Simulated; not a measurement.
Calculated with an electronic-structure code (gas phase, PBE0-D4/def2-TZVP geometries, no zero-point term in ΔE). CCSD(T)/CBS is the MP2 limit (def2-TZVPP, def2-QZVPP) plus CCSD(T) − MP2 in def2-TZVPP, frozen cores. This one scheme is used for every species. Functionals use def2-TZVPP. B3LYP here is the variant with VWN-RPA as its local correlation; programs differ in this. Scalar relativity is left out up to krypton. Each species was taken in one conformer, which may not be the lowest.

Consider the substitution at a C–Zn bond: `B[CH]([SiH3])[ZnH]` + CH₃OH → `BC([SiH3])OC` + `[ZnH2]`.

Q: Is it downhill or uphill in electronic energy at CCSD(T)/CBS, and by how much? (Estimate.)

A: the program gave: Uphill: ΔE = +142.5 kJ/mol.

Q: What do these levels give: PBE-D4, r2SCAN-D4, PBE0-D4, PBE, B3LYP, HF/def2-TZVPP, SCS-MP2/def2-TZVPP, CCSD(T)/def2-TZVPP, HF/def2-QZVPP, MP2/def2-QZVPP, HF/CBS(def2), CCSD/CBS(def2)? (Best estimate.)

A: Computed: PBE-D4 116.4, r2SCAN-D4 125.2, PBE0-D4 126.9, PBE 118.6, B3LYP 125.4, HF/def2-TZVPP 138.1, SCS-MP2/def2-TZVPP 145.4, CCSD(T)/def2-TZVPP 138.7, HF/def2-QZVPP 139.1, MP2/def2-QZVPP 153.1, HF/CBS(def2) 139.2, CCSD/CBS(def2) 143.7 kJ/mol.

Largest T1 diagnostic among the species: 0.016.

The D4 term adds −3.0 kJ/mol with B3LYP and −1.9 kJ/mol with PBE0; it sums over pairs of atoms, weighted by their polarisabilities, and B3LYP, whose exchange is more repulsive, gets the larger term. From PBE to PBE0 (25 % exact exchange), in def2-TZVPP and without D4, ΔE moves by +10.1 kJ/mol.

Wall times of runs on species here (3 to 14 atoms): PBE-D4/def2-TZVPP single point (4 runs), 0.85 to 3.4 s each on 2 to 4 threads; r2SCAN-D4/def2-TZVPP single point (4 runs), 1.4 to 6.5 s each on 2 to 4 threads; MP2/def2-QZVPP single point, 35 s on 4 threads; CCSD(T)/def2-TZVPP single point (2 runs), 6.5 s to 4.9 min each on 2 to 4 threads. They ran on Arm Neoverse V1 or Arm Neoverse V2 (where recorded). Some hosts were shared with other jobs. The program was a development build.
